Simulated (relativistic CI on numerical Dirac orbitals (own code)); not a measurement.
## Mc¹¹⁺: computed level list

These numbers are calculated, not measured: Dirac-Coulomb-Breit CI, KLI orbitals optimised for each configuration, model QED, unscaled Slater integrals (own radial code, finite nucleus).

CI space (outside the closed core [Xe] 4f14 5d10 5f14): 6s²6p⁶6d⁴, 6s²6p⁶6d³7s, 6s²6p⁶6d³6f, 6s²6p⁶6d³7p, 6s²6p⁵6d⁵, 6s²6p⁶6d²7s7p, 6s²6p⁶6d²6f7s, 6s²6p⁶6d³6g, 6s²6p⁶6d³8s, 6s²6p⁶6d²5g7p, 6s²6p⁶6d²7s², 6s²6p⁶6d6f7s², 6s²6p⁶6d7s²7p, 6s²6p⁶6d6g7s², 6s²6p⁶6d7s²8s, 6p⁶6d⁶, 6p⁵6d⁷. Double excitations out of closed p, d and f shells are left out; levels of such configurations are missing from the list, as are those of other unlisted configurations, and high levels can miss mixing partners.

The lowest level is 6s²6p⁶6d⁴ ³P0, with 58 % of that term; Hund's rules for 6s²6p⁶6d⁴ give ⁵D with J = 0, of which the calculation keeps J, while another term leads.

```
No.  Configuration  Term  J  E (cm⁻¹)   %  Next component (%)   jj configuration (%)
  1      6s²6p⁶6d⁴    ³P  0       0.0  58               31 ⁵D           6d3/2^4 (97)
  2      6s²6p⁶6d⁴    ⁵D  1   40157.7  62               37 ³P     6d3/2^3 6d5/2 (97)
  3      6s²6p⁶6d⁴    ⁵D  2   56180.5  49               14 ³F     6d3/2^3 6d5/2 (84)
  4      6s²6p⁶6d⁴    ³F  4   56854.3  30               23 ³H     6d3/2^3 6d5/2 (97)
  5      6s²6p⁶6d⁴    ⁵D  3   61431.0  28               28 ³F     6d3/2^3 6d5/2 (88)
  6      6s²6p⁶6d⁴    ⁵D  0   92029.1  64               19 ¹S   6d3/2^2 6d5/2^2 (95)
  7      6s²6p⁶6d⁴    ⁵D  2   94277.0  40               23 ³F   6d3/2^2 6d5/2^2 (88)
  8      6s²6p⁶6d⁴    ³H  4   96477.9  40               39 ⁵D   6d3/2^2 6d5/2^2 (96)
  9      6s²6p⁶6d⁴    ⁵D  3   98248.2  46               39 ³G   6d3/2^2 6d5/2^2 (87)
 10      6s²6p⁶6d⁴    ³H  5  104733.0  68               31 ³G  6d3/2^2 6d5/2^2 (100)
 11      6s²6p⁶6d⁴    ³P  1  106256.4  46               34 ³D   6d3/2^2 6d5/2^2 (91)
 12      6s²6p⁶6d⁴    ³H  6  109394.6  51               49 ¹I   6d3/2^2 6d5/2^2 (99)
 13      6s²6p⁶6d⁴    ³F  3  113558.4  44               28 ³D   6d3/2^2 6d5/2^2 (94)
 14      6s²6p⁶6d⁴    ³D  2  113969.9  35               31 ³P   6d3/2^2 6d5/2^2 (93)
 15      6s²6p⁶6d⁴    ³G  4  114475.5  58               37 ¹G   6d3/2^2 6d5/2^2 (97)
 16      6s²6p⁶6d⁴    ³F  2  128616.5  48               28 ³P   6d3/2^2 6d5/2^2 (90)
 17      6s²6p⁶6d⁴    ³F  4  134832.4  61               18 ¹G   6d3/2^2 6d5/2^2 (82)
 18      6s²6p⁶6d⁴    ³P  2  147501.7  43               30 ¹D   6d3/2^2 6d5/2^2 (84)
 19      6s²6p⁶6d⁴    ³F  3  150257.2  44               24 ⁵D     6d3/2 6d5/2^3 (94)
 20      6s²6p⁶6d⁴    ¹G  4  150826.4  29               25 ⁵D     6d3/2 6d5/2^3 (80)
 21      6s²6p⁶6d⁴    ³D  1  155849.1  59               24 ³P     6d3/2 6d5/2^3 (93)
 22      6s²6p⁶6d⁴    ³G  5  158192.8  68               31 ³H     6d3/2 6d5/2^3 (99)
 23      6s²6p⁶6d⁴    ³P  0  158835.5  60               38 ¹S   6d3/2^2 6d5/2^2 (49)
 24      6s²6p⁶6d⁴    ¹I  6  160409.5  51               49 ³H     6d3/2 6d5/2^3 (99)
 25      6s²6p⁶6d⁴    ³F  2  166047.7  52               36 ³P     6d3/2 6d5/2^3 (85)
 26      6s²6p⁶6d⁴    ¹F  3  169481.4  38               35 ³D     6d3/2 6d5/2^3 (96)
 27      6s²6p⁶6d⁴    ¹S  0  184499.3  74               21 ³P   6d3/2^2 6d5/2^2 (42)
 28      6s²6p⁶6d⁴    ³P  1  184992.8  89                6 ³D     6d3/2 6d5/2^3 (95)
 29      6s²6p⁶6d⁴    ³F  3  185867.9  68               27 ¹F     6d3/2 6d5/2^3 (98)
 30      6s²6p⁶6d⁴    ¹G  4  188160.9  69               21 ³F     6d3/2 6d5/2^3 (93)
 31      6s²6p⁶6d⁴    ¹D  2  191510.0  62               26 ³P     6d3/2 6d5/2^3 (72)
 32      6d³(4F)7s    ⁵F  1  196997.6  62               30 ³D        6d3/2^3 7s (89)
 33      6d³(4F)7s    ⁵F  2  204783.3  39               24 ³D        6d3/2^3 7s (87)
 34      6s²6p⁶6d⁴    ³F  4  212397.1  48               22 ¹G           6d5/2^4 (94)
 35      6s²6p⁶6d⁴    ¹D  2  224787.5  42               23 ³D           6d5/2^4 (79)
 36      6d³(4F)7s    ⁵F  3  238998.7  78               10 ³D  6d3/2^2 6d5/2 7s (93)
 37      6d³(4F)7s    ⁵F  2  242665.9  43               24 ⁵P  6d3/2^2 6d5/2 7s (89)
 38      6d³(4P)7s    ⁵P  1  248538.7  55               32 ³P  6d3/2^2 6d5/2 7s (95)
 39      6d³(4F)7s    ⁵F  4  251424.3  46               35 ³G  6d3/2^2 6d5/2 7s (88)
 40      6s²6p⁶6d⁴    ¹S  0  256080.1  55               41 ³P           6d5/2^4 (81)
 41      6d³(2G)7s    ³G  5  256100.8  43               23 ⁵F  6d3/2^2 6d5/2 7s (93)
 42      6d³(4F)7s    ³F  2  258467.4  57               22 ⁵P  6d3/2^2 6d5/2 7s (95)
 43      6d³(2G)7s    ³G  3  263537.1  56               32 ³F  6d3/2^2 6d5/2 7s (95)
 44      6d³(2H)7s    ³H  4  265042.0  48               28 ¹G  6d3/2^2 6d5/2 7s (95)
 45      6d³(2P)7s    ¹P  1  265961.4  34               27 ³P  6d3/2^2 6d5/2 7s (85)
```

Energies count from the lowest computed level. Percentages are summed over parent terms; the parents shown are those of the largest component, closed shells are left out there. Filled j subshells are mostly left out of the jj labels.

The mean weight of the leading LS term, summed over parents, in these 45 levels is 52 %, and that of the leading jj configuration (from the same eigenvectors) 89 %, so jj coupling describes them better and the LS labels are nominal.

At this charge energies of transitions that change n are usually good to better than 1 %, and those within a shell (Δn = 0) to a few per cent. Terms inside the open d or f shell come out 10 to 20 % too wide with unscaled integrals. Levels and lines within the n = 5 or 6 shells can be off by up to 10 % or somewhat more, and those that change n by about 2 %, since core polarisation is missing.

LS names give the leading component of a level, which can be under half, so a name can repeat, a term be missing and a line seem to break the LS rules.

The calculation behind this took 3 s of wall time on one thread of Intel Xeon Platinum 8488C (Sapphire Rapids). The host was shared, so the time is rough.
